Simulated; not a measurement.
Calculated with an electronic-structure code (gas phase, PBE0-D4/def2-TZVP geometries, no zero-point term in ΔE). CCSD(T)/CBS is the MP2 limit (def2-TZVPP, def2-QZVPP) plus CCSD(T) − MP2 in def2-TZVPP, frozen cores. This one scheme is used for every species. Functionals use def2-TZVPP. B3LYP here is the variant with VWN-RPA as its local correlation; programs differ in this. For Ga outer-core shells are correlated without core-valence functions, which leaves a few kJ/mol of doubt a bond. Scalar relativity is left out up to krypton. One conformer a species, not always the lowest.

Consider the cleavage of the Ga–Si bond: `C[SiH](N)[GaH2]` + `[OH][AlH2]` → `[AlH2][O][GaH2]` + `C[SiH2]N`.

`C[SiH](N)[GaH2]`:

Z-matrix (Å, degrees):
```
C
Si 1 1.874
H 1 1.093 2 110.6
H 1 1.094 2 110.6 3 119.2
H 1 1.092 2 111.4 3 -120.7
N 2 1.731 1 108.5 3 -178.8
Ga 2 2.414 1 114.1 3 61.2
H 2 1.505 1 105.9 3 -56.1
H 6 1.009 2 119.8 1 57.2
H 6 1.007 2 119.2 1 -161.6
H 7 1.580 2 121.4 1 143.9
H 7 1.577 2 122.4 1 -37.3
```

`[OH][AlH2]`:

```xyz
5

O     0.400    1.142    0.126
Al    0.016   -0.484   -0.165
H    -0.149    1.728    0.644
H    -1.315   -1.096    0.440
H     1.047   -1.290   -1.045
```

`[AlH2][O][GaH2]`:

```xyz
7

Al    0.206    0.074   -1.678
O     0.000    0.000   -0.017
Ga   -0.214   -0.077    1.736
H     0.403    1.492   -2.357
H     0.198   -1.276   -2.506
H     1.093   -0.230    2.576
H    -1.687    0.017    2.247
```

`C[SiH2]N`:

Cartesian coordinates in Å:
```
C 1.306 -0.207 -0.458
Si -0.438 -0.515 0.147
N -1.385 0.880 0.493
H 1.819 -1.155 -0.646
H 1.888 0.349 0.282
H 1.305 0.366 -1.388
H -0.365 -1.311 1.404
H -1.168 -1.286 -0.896
H -1.206 1.432 1.315
H -1.755 1.447 -0.252
```

CCSD(T)/CBS gives -76.0 kJ/mol.

**Question.** Another level gave -86.2 kJ/mol. Which?
A. r2SCAN-D4/def2-TZVPP
B. B3LYP/def2-TZVPP
C. SCS-MP2/def2-TZVPP
D. CAM-B3LYP/def2-TZVPP

**Answer.** D. CAM-B3LYP -86.2, r2SCAN-D4 -75.8, B3LYP -80.1, SCS-MP2/def2-TZVPP -91.6 kJ/mol.

**Question.** What do rigid-rotor, harmonic-oscillator terms from PBE0-D4/def2-TZVP frequencies (298.15 K, 1 bar) make of the CCSD(T)/CBS value? (Estimate.)

**Answer.** The calculation gave: ΔZPE = -4.2 kJ/mol, ΔH = -80.5 kJ/mol, ΔS = 4 J/(mol·K), ΔG = -81.8 kJ/mol.

Largest T1 diagnostic among the species: 0.015.

Leaving LDA and LC-ωPBE aside and taking each functional with its dispersion term where it has one, the values, not all of them listed here, spread over 28.1 kJ/mol, from B2PLYP to revPBE-D4. In def2-TZVPP, CCSD(T) changes the Hartree–Fock value by +19.4 kJ/mol (the triples alone add +1.4 kJ/mol) and MP2 changes it by +13.7 kJ/mol. From BLYP to BHLYP (50 % exact exchange), in def2-TZVPP and without D4, ΔE moves by −9.2 kJ/mol.

CCSD(T)/CBS has its own doubt, a few kJ/mol and more with outer-core shells, so smaller differences from it don't rank the levels.

Wall-clock times of runs on species here (5 to 12 atoms): revPBE-D4/def2-TZVPP single point (4 runs), 0.5 to 2.6 s each on 2 to 4 threads; PBE-D4/def2-TZVPP single point (4 runs), 0.7 to 3.1 s each on 2 to 4 threads; r2SCAN-D4/def2-TZVPP single point (4 runs), 1.3 to 6.5 s each on 2 to 4 threads; MP2/def2-QZVPP single point (3 runs), 12 to 30 s each on 2 to 4 threads; CCSD(T)/def2-QZVPP single point, 30 s on 2 threads; PBE0-D4/def2-TZVP vibrational analysis (4 runs), 22 s to 2.8 min each on 2 to 4 threads. They ran on Arm Neoverse V1 or Arm Neoverse V2 (where recorded). Some hosts were shared, and the program was a development build.
